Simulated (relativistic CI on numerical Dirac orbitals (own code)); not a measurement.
**Fl57+: computed level list**

Computed by Dirac-Coulomb-Breit CI, KLI orbitals optimised for each configuration, QED by a radiative potential, unscaled Slater integrals (own radial code, finite nucleus).

CI space (outside the closed core [Ar] 3d10): 4s2 4p6 4d10 4f11, 4s2 4p6 4d9 4f12, 4s2 4p6 4d8 4f13, 4s2 4p6 4d10 4f10 5s, 4s2 4p6 4d10 4f9 5s2, 4s2 4p5 4d10 4f12, 4s2 4p6 4d10 4f10 5p, 4s2 4p6 4d10 4f9 5s 5p, 4s2 4p6 4d9 4f11 5s, 4s2 4p6 4d9 4f10 5s2, 4s2 4p4 4d10 4f13, 4s2 4p6 4d10 4f10 5d, 4s2 4p6 4d10 4f9 5p2, 4s 4p6 4d10 4f12, 4s2 4p5 4d9 4f13, 4s2 4p6 4d10 4f10 6s, 4p6 4d10 4f13, 4s 4p6 4d9 4f13, 4s 4p5 4d10 4f13, 4s 4p6 4d10 4f11 5s, 4p6 4d10 4f12 5s, 4p6 4d10 4f12 5p, 4p6 4d10 4f11 5s2. Levels of other configurations are missing.

The lowest level is 4s2 4p6 4d10 4f11 4I°_15/2, with 73 % of that term; Hund's rules for 4s2 4p6 4d10 4f11 give 4I° with J = 15/2, in agreement.

```csv
No.,Configuration,Term,J,E (eV),%,Next component (%)
1,4s2 4p6 4d10 4f11,4I°,15/2,0.000,73,25 2K°
2,4s2 4p6 4d10 4f11,2G°,9/2,6.082,47,33 4F°
3,4s2 4p6 4d10 4f11,2H°,11/2,8.870,50,39 4G°
4,4s2 4p6 4d10 4f11,2P°,3/2,10.163,39,38 2D°
5,4s2 4p6 4d10 4f11,2D°,5/2,18.322,59,17 4D°
6,4s2 4p6 4d10 4f11,2F°,7/2,22.884,51,19 4D°
7,4s2 4p6 4d10 4f11,4I°,13/2,41.093,91,8 2K°
8,4s2 4p6 4d10 4f11,2H°,9/2,47.006,40,37 4F°
9,4s2 4p6 4d10 4f11,2H°,11/2,48.555,39,37 4G°
10,4s2 4p6 4d10 4f11,4F°,7/2,49.174,62,33 2G°
11,4s2 4p6 4d10 4f11,2K°,15/2,49.837,51,25 4I°
12,4s2 4p6 4d10 4f11,4S°,3/2,50.275,48,25 2D°
13,4s2 4p6 4d10 4f11,4G°,9/2,53.183,69,15 4F°
14,4s2 4p6 4d10 4f11,2D°,5/2,53.955,54,30 4F°
15,4s2 4p6 4d10 4f11,2P°,1/2,55.953,76,24 4D°
16,4s2 4p6 4d10 4f11,2I°,13/2,56.721,71,28 2K°
17,4s2 4p6 4d10 4f11,2I°,11/2,57.678,46,40 2H°
18,4s2 4p6 4d10 4f11,2L°,17/2,58.706,100,
19,4s2 4p6 4d10 4f11,4D°,3/2,59.349,43,40 2D°
20,4s2 4p6 4d10 4f11,2F°,5/2,60.260,37,31 4G°
21,4s2 4p6 4d10 4f11,4D°,7/2,60.291,65,13 4G°
22,4s2 4p6 4d10 4f11,2H°,9/2,66.101,57,38 2G°
23,4s2 4p6 4d10 4f11,2G°,7/2,72.544,77,18 2F°
24,4s2 4p6 4d10 4f11,2F°,5/2,85.377,91,4 2D°
25,4s2 4p6 4d10 4f11,4I°,11/2,85.411,72,23 2H°
26,4s2 4p6 4d10 4f11,4I°,9/2,89.521,41,33 2G°
27,4s2 4p6 4d10 4f11,4F°,5/2,94.383,51,34 2D°
28,4s2 4p6 4d10 4f11,4F°,3/2,94.759,33,31 2P°
29,4s2 4p6 4d10 4f11,2G°,7/2,94.931,51,34 4G°
30,4s2 4p6 4d10 4f11,2K°,13/2,95.239,63,28 2I°
31,4s2 4p6 4d10 4f11,2L°,15/2,99.684,74,24 2K°
32,4s2 4p6 4d10 4f11,2F°,7/2,101.188,42,36 4G°
33,4s2 4p6 4d10 4f11,2D°,3/2,101.599,40,34 4D°
34,4s2 4p6 4d10 4f11,4D°,5/2,102.045,39,29 2D°
35,4s2 4p6 4d10 4f11,4D°,1/2,102.291,76,24 2P°
36,4s2 4p6 4d10 4f11,2H°,11/2,102.908,48,46 2I°
37,4s2 4p6 4d10 4f11,2G°,9/2,109.809,63,29 2H°
38,4s2 4p6 4d10 4f11,2F°,7/2,126.925,78,16 2G°
39,4s2 4p6 4d10 4f11,2H°,9/2,132.345,45,36 4I°
40,4s2 4p6 4d10 4f11,2D°,3/2,142.490,53,18 4F°
41,4s2 4p6 4d10 4f11,2F°,5/2,150.082,56,22 4G°
42,4f10(5I) 5s,6I,17/2,496.433,48,40 4K
43,4f10(5I) 5s,4I,15/2,499.929,36,28 2K
44,4f10(3G) 5s,4G,11/2,506.103,48,17 6F
45,4f10(1D) 5s,2D,5/2,508.062,28,24 4P
46,4f10(3G) 5s,2G,9/2,508.336,32,19 2H
47,4f10(1D) 5s,2D,3/2,509.099,37,18 2P
48,4f10(3H) 5s,4H,13/2,512.474,47,26 6G
49,4f10(3F) 5s,4F,9/2,515.035,52,14 2G
50,4f10(3H) 5s,2H,11/2,515.111,33,19 4G
51,4f10(3F) 5s,4F,9/2,516.072,38,26 2G
52,4f10(3F) 5s,2F,7/2,516.994,32,22 4F
53,4f10(3F) 5s,2F,7/2,517.652,28,27 2G
54,4d9 4f12(3H),4K,17/2,521.637,95,5 2L
55,4d9 4f12(3F),4G,11/2,521.802,45,45 2H
56,4f10(1D) 5s,2D,5/2,524.045,30,25 4P
57,4d9 4f12(3F),4H,13/2,524.358,60,37 2I
58,4f10(1D) 5s,2D,3/2,525.021,36,18 4F
59,4d9 4f12(3F),2D,5/2,530.142,45,33 2F
60,4d9 4f12(3H),4I,15/2,531.062,75,23 2K
61,4d9 4f12(1D),2G,9/2,535.145,58,26 4F
62,4d9 4f12(1D),2F,7/2,536.419,63,10 2G
63,4f10(3P) 5s,4P,1/2,538.273,40,27 2S
64,4f10(5I) 5s,6I,15/2,538.374,64,14 4K
65,4f10(5I) 5s,4I,13/2,540.611,39,29 6I
66,4d9 4f12(3H),2H,11/2,541.216,51,37 4G
67,4d9 4f12(3P),2P,1/2,542.191,47,30 2S
68,4f10(5I) 5s,6I,17/2,542.589,39,25 2L
69,4f10(5I) 5s,4I,15/2,544.968,39,27 2L
70,4d9 4f12(3F),2P,3/2,545.963,46,31 2D
```

Energies count from the lowest computed level; ° marks odd parity. Percentages are summed over parent terms; the parents shown are those of the largest component, closed shells are left out there.

The mean weight of the leading LS term, summed over parents, in these 70 levels is 53 %, and that of the leading jj configuration (from the same eigenvectors) 98 %, so jj coupling describes them better and the LS labels are nominal.

At this charge energies of transitions that change n are usually good to better than 1 %, and those within a shell (Δn = 0) to a few per cent.

LS names give the leading component of a level, which can be under half, so a name can repeat, a term be missing and a line seem to break the LS rules.

Time and hardware: the calculation behind this took 11 s (wall time) on one thread (processor not recorded).
